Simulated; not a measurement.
**Cost against result**

Saddle point of C2H9BrSi, singlet (C₂H₈Si (C[SiH2]C) + HBr → CH₅BrSi ([CH3][SiH2][Br]) + CH₄; bonds formed: Si1–Br7, C2–H6; bonds broken: Si1–C2, H6–Br7), PBE0-D4/def2-TZVP structure:

```tsv
atom	x (Å)	y (Å)	z (Å)
Si1	-0.3645	-0.7122	0.0592
C2	0.6593	0.6270	1.4060
H3	-1.6699	-1.1082	0.6085
H4	0.6134	-1.7272	0.5642
C5	-0.0140	-0.5079	-1.7471
H6	-0.3124	0.9701	0.7339
Br7	-1.8473	1.7083	-0.2454
H8	0.6198	1.6665	1.7531
H9	1.6231	0.4693	0.9256
H10	0.5066	-0.0225	2.2656
H11	-0.9395	-0.3308	-2.2941
H12	0.5015	-1.3962	-2.1228
H13	0.6237	0.3639	-1.9068
```

Barriers are electronic and count from the start structure reached by relaxing down the imaginary mode.

Basis: as named in each row; cores frozen in the correlated methods. Filled d shells of the heavier atoms are correlated. The def2 sets are not built for correlating such inner shells, so the correlated values are less sure here. B3LYP uses VWN-RPA correlation. Extrapolation: Hartree–Fock as exp(−7.88 √X), correlation as X^−2.97.

Times are rough, for one single point on 8 threads of a shared host (Arm Neoverse V2).

The estimate by CCSD(T) at an estimated basis limit (MP2 extrapolated from triple and quadruple zeta, plus CCSD(T) − MP2 in triple zeta) is 37.56 kcal/mol.

| method | basis | time (s) | barrier (kcal/mol) | method less estimate |
| --- | --- | --- | --- | --- |
| HF | STO-3G | under 1 | 103.37 | 65.81 |
| PBE-D4 | STO-3G | under 1 | 74.83 | 37.27 |
| SPW92 | def2-SVP | under 1 | 28.67 | -8.89 |
| B3LYP-D4 | 6-31G | under 1 | 39.08 | 1.52 |
| PBE-D4 | def2-SVP | under 1 | 34.11 | -3.45 |
| PBE0-D4 | def2-SVP | under 1 | 36.68 | -0.88 |
| SPW92 | def2-TZVPP | under 1 | 26.31 | -11.25 |
| PBE-D4 | def2-TZVPP | 2 | 31.46 | -6.09 |
| BLYP-D4 | def2-TZVPP | 2 | 35.28 | -2.28 |
| B3LYP-D4 | def2-TZVPP | 2 | 37.02 | -0.54 |
| BHLYP-D4 | def2-TZVPP | 2 | 39.57 | 2.01 |
| PBE0-D4 | def2-TZVPP | 2 | 33.86 | -3.70 |
| CAM-B3LYP-D4 | def2-TZVPP | 2 | 38.94 | 1.39 |
| r2SCAN-D4 | def2-TZVPP | 3 | 33.13 | -4.43 |
| wB97M-V | def2-SVP | 4 | 39.36 | 1.80 |
| r2SCAN0-D4 | def2-TZVPP | 4 | 34.68 | -2.88 |
| B2PLYP | def2-TZVPP | 4 | 38.64 | 1.08 |
| RPA on PBE | def2-TZVPP | 4 | 41.13 | 3.57 |
| PBE-QIDH | def2-TZVPP | 4 | 36.12 | -1.44 |
| wB97X-V | def2-TZVPP | 6 | 38.18 | 0.62 |
| CCSD(T) | def2-SVP | 6 | 45.91 | 8.35 |
| wB97M-V | def2-TZVPP | 6 | 36.42 | -1.14 |
| B97M-V | def2-TZVPP | 6 | 38.34 | 0.78 |
| MP2 | def2-QZVPP | 20 | 36.00 | -1.55 |
| CCSD(T) | def2-TZVPP | 170 | 39.76 | 2.20 |

All methods are single points on the PBE0-D4 structures.

No T1 diagnostic of these runs exceeds 0.010.

Labels in which every atom is bracketed show which atoms are joined, not bond orders.
